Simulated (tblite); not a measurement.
Species: C4H8FSSi2 (doublet state).
Structure used (GFN2-xTB), in Å, numbered top down from 1:
```xyz
16
C4H8FSSi2 angstrom
C     -2.3957   -0.3496   -0.7669
C     -1.3824   -0.2382    0.0712
C     -0.6951    1.0058    0.5747
C      0.3378    0.4153    1.5494
S      2.0401    0.9575    1.2659
Si     2.5608   -0.2251   -0.4454
Si    -0.2421   -1.3826    1.0700
F     -1.0978   -1.9749    2.3398
H     -2.8904    0.5151   -1.1848
H     -2.7849   -1.3092   -1.0621
H     -0.2186    1.5617   -0.2351
H     -1.3930    1.6719    1.0830
H      0.1280    0.6721    2.5873
H      3.8097    0.3893   -0.8734
H      1.5149   -0.0945   -1.4548
H      2.7010   -1.6057    0.0048
```

Calculated harmonic vibrations of the isolated species, GFN2-xTB (tblite), most abundant isotopes, no scaling. Errors from tens to a few hundred cm⁻¹ against measured bands are possible. Modes of hydrogen on silicon can be 10 to 20 % off. One conformer, not necessarily the lowest. Open shells enter through the occupations alone, without spin polarisation, and single modes of such species can be off by tens of per cent.

Harmonic wavenumbers (cm⁻¹): 31.4, 68.4, 118.0, 122.4, 146.0, 201.6, 221.3, 287.7, 347.6, 366.9, 487.7, 503.5, 536.3, 569.3, 582.8, 612.2, 653.5, 727.5, 744.9, 765.5, 770.0, 786.7, 894.4, 908.1, 931.1, 1016.9, 1041.4, 1115.3, 1133.7, 1215.4, 1238.0, 1404.7, 1444.5, 1702.0, 2279.2, 2290.1, 2324.9, 2960.6, 2970.3, 2985.2, 3062.9, 3113.7.

A = 1741, B = 811.7, C = 745.0 MHz; mass 162.987 u (most abundant isotopes); point group C1, symmetry number 1; spin multiplicity 2.

Question: What is the zero-point energy?

Answer: ½Σν̃ = 22842 cm⁻¹ = 65.31 kcal/mol.

Question: Entropy at 298.15 K, 1 bar (ideal gas, RRHO, classical rotation)?

Answer: Translation 41.20, rotation 30.10, vibration 32.39, spin (R ln 2) 1.38: S = 105.1 cal/(mol K).

Question: And Cp and H(298.15 K) − H(0)?

Answer: Cp = 40.81 cal/(mol K), of which vibrations give 32.87 (their classical limit is 42 R = 83.5); H(298.15 K) − H(0) = 7.39 kcal/mol without the zero-point energy, 5.02 from vibrations.

Question: Which modes carry the vibrational entropy at 298.15 K?

Answer: 31.4 cm⁻¹: 5.74; 68.4 cm⁻¹: 4.20; 118.0 cm⁻¹: 3.13; 122.4 cm⁻¹: 3.06; 146.0 cm⁻¹: 2.72; 201.6 cm⁻¹: 2.12 cal/(mol K); the other 36 give 11.41 together.

Question: How do the functions run with temperature in this model?

Answer: 
```
T (K)  S (cal/(mol K))  Cp (cal/(mol K))  H − H(0) (kcal/mol)  G − H(0) (kcal/mol)  ln q(vib)
  150             82.9              25.1                 2.48                -9.96       3.58
  250             98.3              36.0                 5.54               -19.04       6.45
  400            118.3              49.4                12.01               -35.32      10.69
  600            140.7              61.0                23.15               -61.30      16.04
  900            167.6              71.4                43.15              -107.73      23.24
```

q(vib) and H(0) count from the zero-point level.

Question: Blend soft modes into free rotors: weight 1/[1 + (100 cm⁻¹/ν̃)⁴] for the oscillator and the rest for a rotor with moment μB/(μ + B), μ = h/(8π²ν), B = 10⁻⁴⁴ kg m². What vibrational entropy results?

Answer: 29.58 cal/(mol K) in place of 32.39, which changes −T·S at 298.15 K by +0.84 kcal/mol.

Question: What must be added to the electronic energy to get the Gibbs energy at 298.15 K and 1 bar?

Answer: ZPE + [H(298.15 K) − H(0)] − T·S = 65.31 + 7.39 − 31.33 = 41.37 kcal/mol.

Hindered rotation and anharmonicity are outside this model. Other conformers, if any are populated, would add a mixing term that is left out. The structure is chiral; the term R ln 2 for an equal mix with its mirror image is left out.

Time and hardware: the GFN2-xTB harmonic vibrations run behind this (16 atoms in its input) needed 1.3 s of wall time on one thread of Arm Neoverse N1. The host was shared with other jobs.
